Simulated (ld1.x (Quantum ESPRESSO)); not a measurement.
Logarithmic derivatives: C, ultrasoft

```
Element                 : C (Z = 6)
Generator               : ld1.x (Quantum ESPRESSO) 7.5
Type                    : ultrasoft
Functional              : LDA (PZ)
Relativity              : non-relativistic
Frozen core             : [He]
Valence charge          : 4
Reference configuration : 2s2 2p1 (charge +1)
Partial waves           : 2s (bound): rcut 1.05, rcutus 1.15 bohr; 2s channel at 3.35 Ry: rcut 1.05, rcutus 1.15 bohr; 2p (bound): rcut 1.70, rcutus 2.15 bohr; 2p channel at 1.6 Ry: rcut 1.70, rcutus 2.15 bohr; 3d channel at -0.15 Ry: rcut 1.80, rcutus 1.90 bohr; 3d channel at 2 Ry: rcut 1.80, rcutus 1.90 bohr
Local potential         : all-electron potential smoothed inside 1.60 bohr (lloc = -1)
Core correction         : a·sin(br)/r model core, default radius (core density twice the valence density)
Augmentation charge     : built from norm-conserving waves at rcut, not smoothed further
```

The phase is arctan(r·u′/u) with u = r·R(r), unwrapped; energies in Ry, scanned from -4 to 5 Ry. A pole is an energy at which the radial function vanishes at the test radius. The pseudo phase is shifted by a multiple of π to meet the all-electron one at the reference energy, and phase errors are pseudo minus all-electron; the curves can meet again beyond the range given. Levels narrower than the energy grid can be missing from the lists of poles.

Question: For each channel, where are the poles, and over which energies does the pseudopotential scatter like the atom?

Answer:

| channel | radius (bohr) | reference energy (Ry) | poles, all-electron | poles, pseudo | unbroken range about the reference energy with phases within 0.05 rad | phase error 1 Ry above the reference energy (rad) |
| --- | --- | --- | --- | --- | --- | --- |
| s | 2.34 | -1.88 | -1.38 | -1.38 | the whole range | -0.000 |
| p | 2.34 | -1.26 | -0.78 | -0.74, 2.75 | below -0.1 | +0.038 |
| d | 2.34 | -0.15 | 2.99 | 2.99 | the whole range | +0.000 |

A Bessel basis up to 400 Ry misses an occupied level by 0.75 Ry, so cutoffs and ghosts were not judged.

Phases in the s channel:

```tsv
E (Ry)	all-electron	pseudo
-4.00	1.285	1.285
-3.76	1.265	1.265
-3.52	1.239	1.239
-3.28	1.205	1.205
-3.04	1.155	1.155
-2.80	1.076	1.076
-2.56	0.927	0.927
-2.32	0.554	0.554
-2.08	-0.449	-0.449
-1.84	-1.199	-1.199
-1.60	-1.459	-1.459
-1.36	-1.580	-1.580
-1.12	-1.654	-1.654
-0.88	-1.708	-1.708
-0.64	-1.753	-1.753
-0.40	-1.796	-1.796
-0.16	-1.839	-1.839
0.08	-1.888	-1.888
0.32	-1.944	-1.945
0.56	-2.016	-2.017
0.80	-2.112	-2.113
1.04	-2.250	-2.251
1.28	-2.460	-2.461
1.52	-2.784	-2.786
1.76	-3.226	-3.228
2.00	-3.660	-3.662
2.24	-3.972	-3.973
2.48	-4.172	-4.173
2.72	-4.303	-4.303
2.96	-4.393	-4.393
3.20	-4.458	-4.458
3.44	-4.508	-4.508
3.68	-4.547	-4.547
3.92	-4.579	-4.579
4.16	-4.605	-4.605
4.40	-4.628	-4.628
4.64	-4.648	-4.648
4.88	-4.666	-4.665
```

Run time: the calculation behind this took 1.3 s on one thread (processor not recorded).
